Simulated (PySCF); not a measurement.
# How exact exchange moves a shielding

Molecule: SMILES BCBP, CH7B2P.

Atoms are numbered as in `[BH2:1][CH2:2][BH:3][PH2:4]`. Hydrogens are named by the atom that carries them.

GIAO shieldings (ppm, equivalent atoms averaged) in PySCF on the PBE0-D3(BJ)/def2-SVP geometry, basis pcSseg-2, gas phase, non-relativistic:

| functional | exact exchange (%) | σ(B3) | σ(B1) | σ(C2) | σ(P4) |
| --- | --- | --- | --- | --- | --- |
| BLYP | 0 | 4.4 | 8.2 | 110.3 | 414.4 |
| BP86 | 0 | 8.9 | 11.2 | 113.2 | 429.4 |
| PBE | 0 | 7.6 | 9.3 | 112.4 | 432.4 |
| PBE0 | 25 | 10.7 | 15.0 | 122.8 | 455.2 |
| mPW1PW91 | 25 | 10.9 | 15.7 | 123.0 | 452.4 |
| BHandHLYP | 50 | 12.1 | 19.7 | 129.2 | 456.7 |
| HF | 100 | 25.6 | 35.8 | 145.3 | 494.5 |

**Question.** Fit each shielding as a line in the percentage of exact exchange.

**Answer.** σ(B3) = 6.4 + 0.18 x (rms 1.8 ppm); σ(B1) = 9.1 + 0.26 x (rms 1.3 ppm); σ(C2) = 112.8 + 0.33 x (rms 1.4 ppm); σ(P4) = 428.6 + 0.67 x (rms 7.5 ppm). The functionals also differ in their semilocal parts, which the line can't hold; Hartree–Fock has no correlation at all.

**Question.** What does the line predict for B3LYP (20 %), and what does the run give?

**Answer.** σ(B3): 10.0 predicted, 6.9 computed; σ(B1): 14.3 predicted, 12.3 computed; σ(C2): 119.4 predicted, 118.5 computed; σ(P4): 442.0 predicted, 433.0 computed ppm.

Timing: 8 timed runs behind this (inputs of 11 atoms) took 13 to 34 s of wall time each (median 23 s), on one thread of Arm Neoverse V1. Of these: HF/pcSseg-2 NMR shielding, 13 s; BHandHLYP/pcSseg-2 NMR shielding, 22 s; PBE0/pcSseg-2 NMR shielding, 23 s; B3LYP/pcSseg-2 NMR shielding, 23 s; PBE/pcSseg-2 NMR shielding, 32 s; BP86/pcSseg-2 NMR shielding, 34 s. Each time covers all that its run computed. The hosts were shared, so the times are rough.
